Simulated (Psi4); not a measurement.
C2H4Cl, doublet, geometry from GFN2-xTB.

The Psi4 input:
```
memory 2 GB

molecule mol {
0 2
C     0.182802    0.897271   -0.013143
C     1.566145    0.549642   -0.026074
Cl   -0.841137   -0.711490    0.019050
H    -0.155495    1.399582    0.888154
H    -0.177877    1.377691   -0.917688
H     2.080916    0.329442    0.890428
H     2.058112    0.307139   -0.949446
}

set {
  basis 6-31g
  reference uks
}

energy('pbe')
print_variables()
```

Problem. What does this run give for the total energy, number of basis functions?

Solution. 
The total energy comes out as -538.4036 Eh and the number of basis functions is 39.

These values belong to the state on which the SCF converged, which isn't shown to be the lowest.
